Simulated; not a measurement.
Results of a calculation; reference values are marked as such.
Mn13+, 12 electrons, occupied as [Ne] 3s2. Code: a radial shooting solver on a logarithmic mesh with Libxc functionals. Model: scalar-relativistic Kohn-Sham, r2SCAN, spin-polarised, spherical densities, finite nucleus; meta-GGA in the generalised Kohn-Sham scheme; Fermi nuclear charge, rms radius 3.7057 fm.

Normalised radial functions P(r) = r R(r), r in bohr:

r             2p
0.005521  0.0149
0.006176  0.0183
0.006908  0.0226
0.007726  0.0278
0.008642  0.0343
0.009666  0.0421
0.01081   0.0517
0.01209   0.0635
0.01353   0.0777
0.01513   0.0950
0.01692   0.1158
0.01893   0.1410
0.02117   0.1711
0.02368   0.2070
0.02649   0.2496
0.02963   0.2999
0.03314   0.3587
0.03706   0.4271
0.04146   0.5059
0.04637   0.5957
0.05186   0.6968
0.05801   0.8092
0.06489   0.9323
0.072     1.0550
0.08053   1.1942
0.09007   1.3377
0.1007    1.4809
0.1127    1.6181
0.126     1.7429
0.141     1.8481
0.1577    1.9258
0.1764    1.9682
0.1973    1.9691
0.2207    1.9244
0.2468    1.8326
0.2761    1.6961
0.3088    1.5209
0.3454    1.3168
0.3863    1.0968
0.4321    0.8750
0.4833    0.6655
0.5406    0.4800
0.6046    0.3268
0.6763    0.2096
0.7564    0.1256
0.8461    0.0693
0.9464    0.0349
1.059     0.0159
1.184     0.0065
1.324     0.0023
1.481     0.0007
1.657     0.0002
1.853     0.0000
2.073     0.0000
2.318     0.0000

2p: eigenvalue -1012.2 eV, 0 radial nodes, <r> = 0.243 bohr, 90 % of the charge inside 0.397 bohr.

Time and hardware: the run behind this needed 0.09 s of wall time on one thread (processor not recorded).
